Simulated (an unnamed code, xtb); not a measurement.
One start, two levels: B4Si2, start arrangement: linear chain, atoms in the order B-Si-B-Si-B-B.

```xyz
6

B     -1.5173    -3.2163    -3.3854
Si    -0.9104    -1.9297    -2.0312
B     -0.3035    -0.6433    -0.6771
Si     0.3035     0.6433     0.6771
B      0.9104     1.9297     2.0312
B      1.5173     3.2163     3.3854
```
Charge 0, spin multiplicity 1.

With GFN2-xTB as run in xtb 6.7.1 the first stationary point (minimum) lies 3.76 eV below the start; the network of the start is kept, and the end is a linear chain B–Si–B–Si–B–B; point group C∞v.

Q: What does B3LYP (VWN5)-D3(BJ)/def2-TZVP, restricted as run in the unnamed code give from the same start?

A: A different structure: the first stationary point (very flat minimum (lowest mode 20 cm⁻¹; its symmetry is not resolved)) lies 5.14 eV below the start; the atoms rearrange to a network that is planar, 7 bonds (3 B with 2 neighbours, 1 B with 3 neighbours, 1 Si with 2 neighbours, 1 Si with 3 neighbours); point group Cs.
Bonds (Å): B1–Si2 1.847, B1–B3 1.497, Si2–B3 2.135, B3–Si4 1.889, Si4–B5 1.955, Si4–B6 1.890, B5–B6 1.513; angles (°): Si2–B1–B3 78.6, B1–Si2–B3 43.4, B1–B3–Si2 58.0, B1–B3–Si4 165.4, Si2–B3–Si4 136.7, B3–Si4–B5 155.7, B3–Si4–B6 158.0, B5–Si4–B6 46.3, Si4–B5–B6 64.6, Si4–B6–B5 69.1. The multiplicity was held at 1; other spin states were not compared, and one may lie lower.
B3LYP (VWN5)-D3(BJ): Another start of this set ends 4.36 eV lower at this level (planar, 9 bonds (2 B with 3 neighbours, 2 B with 4 neighbours, 2 Si with 2 neighbours); C2h).
B3LYP (VWN5)-D3(BJ): The run left the line of its start without a push: numerical noise or an electronic solution of lower symmetry bent it. Bonds are judged by distance (1.2 times the sum of covalent radii, 1.32 for bridging hydrogen, 1.5 where pieces are held stiffly; atoms across a flat four-ring of two O, N, S or halogen bridges, and doubly bridged s-block atoms, are not joined).
